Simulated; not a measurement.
Question: Coulomb parameter of the 4f shell of the europium ion Eu+ in the model configuration [Xe] 4f7 6s1, as a second difference U = [E(n + 0.5) + E(n - 0.5) - 2 E(n)] / (0.5)^2 with all orbitals relaxed. "Bare": the charge of the atom changes with n. "Screened": the 6s shell takes up the change at fixed total charge, which measures U(4f,4f) + U(6s,6s) - 2 U(4f,6s). All-electron calculation, scalar-relativistic Kohn-Sham, r2SCAN, spin-unpolarised, spherical densities, finite nucleus; meta-GGA in the generalised Kohn-Sham scheme; Fermi nuclear charge, rms radius 5.1115 fm. Program: a radial shooting solver on a logarithmic mesh with Libxc functionals. Estimate both.

Answer: U(bare) = 13.816 eV, U(screened by 6s) = 5.342 eV, against the Slater integral F0(4f,4f) = 26.823 eV with frozen orbitals.

Time and hardware: 5 timed runs behind this took 0.18 to 0.22 s of wall time each (median 0.18 s), on one thread of Arm Neoverse N1. The hosts were shared with other jobs.
